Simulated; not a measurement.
Species: the seaborgium ion Sg+. Configuration: [Rn] 5f14 6d3 7s2.

All-electron calculation, Dirac Kohn-Sham, PBE, spin-unpolarised, spherical densities, finite nucleus; open shells fill j = l - 1/2 first; Fermi nuclear charge, rms radius 5.97 fm (estimated from 0.836 A^(1/3) + 0.57 fm). Program: a radial shooting solver on a logarithmic mesh with Libxc functionals.

Energy parts (Ry):
part                        energy
total                  -81490.8010
kinetic                109915.0244
electron-nucleus      -219700.6101
Hartree                 29551.9644
exchange-correlation    -1257.1797

Orbitals (lengths in bohr, moments of r in powers of bohr; <r^-3> diverges for s and p1/2):
1s1/2: occ. 2; eigenvalue (Ry) -12136.42; <1/r> 162.6; <r> 0.01088; <r^4> 8.828e-08; small-component weight 1.79e-01
2s1/2: occ. 2; eigenvalue (Ry) -2401.907; <1/r> 42.71; <r> 0.04470; <r^4> 0.00001101; small-component weight 4.35e-02
2p1/2: occ. 2; eigenvalue (Ry) -2333.492; <1/r> 42.99; <r> 0.03523; <r^4> 5.923e-06; small-component weight 4.40e-02
2p3/2: occ. 4; eigenvalue (Ry) -1747.657; <r^-3> 59900; <1/r> 26.91; <r> 0.04757; <r^4> 0.00001509; small-component weight 3.45e-02
3s1/2: occ. 2; eigenvalue (Ry) -633.3003; <1/r> 15.19; <r> 0.1176; <r^4> 0.0003930; small-component weight 1.52e-02
3p1/2: occ. 2; eigenvalue (Ry) -600.5620; <1/r> 15.16; <r> 0.1093; <r^4> 0.0003217; small-component weight 1.53e-02
3p3/2: occ. 4; eigenvalue (Ry) -460.7216; <r^-3> 15850; <1/r> 10.88; <r> 0.1313; <r^4> 0.0006321; small-component weight 1.25e-02
3d3/2: occ. 4; eigenvalue (Ry) -409.4011; <r^-3> 2859; <1/r> 10.79; <r> 0.1122; <r^4> 0.0003853; small-component weight 1.24e-02
3d5/2: occ. 6; eigenvalue (Ry) -383.9079; <r^-3> 1995; <1/r> 10.07; <r> 0.1184; <r^4> 0.0004606; small-component weight 1.17e-02
4s1/2: occ. 2; eigenvalue (Ry) -175.0691; <1/r> 6.495; <r> 0.2528; <r^4> 0.007492; small-component weight 5.83e-03
4p1/2: occ. 2; eigenvalue (Ry) -159.4021; <1/r> 6.403; <r> 0.2488; <r^4> 0.007322; small-component weight 5.74e-03
4p3/2: occ. 4; eigenvalue (Ry) -120.4658; <r^-3> 4517; <1/r> 4.944; <r> 0.2898; <r^4> 0.01318; small-component weight 4.66e-03
4d3/2: occ. 4; eigenvalue (Ry) -95.93675; <r^-3> 788.5; <1/r> 4.774; <r> 0.2820; <r^4> 0.01279; small-component weight 4.44e-03
4d5/2: occ. 6; eigenvalue (Ry) -89.29964; <r^-3> 531.9; <1/r> 4.522; <r> 0.2933; <r^4> 0.01483; small-component weight 4.20e-03
4f5/2: occ. 6; eigenvalue (Ry) -57.00739; <r^-3> 141.7; <1/r> 4.298; <r> 0.2738; <r^4> 0.01285; small-component weight 3.85e-03
4f7/2: occ. 8; eigenvalue (Ry) -55.10295; <r^-3> 129.7; <1/r> 4.203; <r> 0.2791; <r^4> 0.01377; small-component weight 3.76e-03
5s1/2: occ. 2; eigenvalue (Ry) -42.86118; <1/r> 2.978; <r> 0.5067; <r^4> 0.1150; small-component weight 2.12e-03
5p1/2: occ. 2; eigenvalue (Ry) -36.11289; <1/r> 2.871; <r> 0.5181; <r^4> 0.1288; small-component weight 2.01e-03
5p3/2: occ. 4; eigenvalue (Ry) -25.50373; <r^-3> 1222; <1/r> 2.304; <r> 0.6018; <r^4> 0.2344; small-component weight 1.58e-03
5d3/2: occ. 4; eigenvalue (Ry) -15.65508; <r^-3> 187.6; <1/r> 2.091; <r> 0.6470; <r^4> 0.3350; small-component weight 1.35e-03
5d5/2: occ. 6; eigenvalue (Ry) -14.11349; <r^-3> 123.7; <1/r> 1.987; <r> 0.6741; <r^4> 0.3955; small-component weight 1.26e-03
6s1/2: occ. 2; eigenvalue (Ry) -7.21883; <1/r> 1.267; <r> 1.084; <r^4> 2.455; small-component weight 5.54e-04
6p1/2: occ. 2; eigenvalue (Ry) -5.03230; <1/r> 1.147; <r> 1.182; <r^4> 3.621; small-component weight 4.64e-04
6p3/2: occ. 4; eigenvalue (Ry) -3.18820; <r^-3> 195.3; <1/r> 0.9011; <r> 1.441; <r^4> 8.194; small-component weight 3.10e-04
5f5/2: occ. 6; eigenvalue (Ry) -2.91583; <r^-3> 21.14; <1/r> 1.541; <r> 0.8528; <r^4> 1.381; small-component weight 8.01e-04
5f7/2: occ. 8; eigenvalue (Ry) -2.64403; <r^-3> 18.83; <1/r> 1.497; <r> 0.8769; <r^4> 1.573; small-component weight 7.63e-04
7s1/2: occ. 2; eigenvalue (Ry) -1.02386; <1/r> 0.4499; <r> 2.815; <r^4> 118.4; small-component weight 7.85e-05
6d3/2: occ. 3; eigenvalue (Ry) -0.91095; <r^-3> 14.69; <1/r> 0.6136; <r> 2.096; <r^4> 46.80; small-component weight 1.41e-04
6d5/2: occ. 0; eigenvalue (Ry) -0.79664; <r^-3> 8.833; <1/r> 0.5681; <r> 2.254; <r^4> 63.48; small-component weight 1.21e-04

The highest occupied level is 6d3/2 at -12.394 eV. The density falls to 0.001 e/bohr^3 at r = 4.44 bohr. The electron density at the nucleus is 2.053e+07 e/bohr^3.

Time and hardware: the run behind this took 0.29 s of wall time on one thread (processor not recorded).
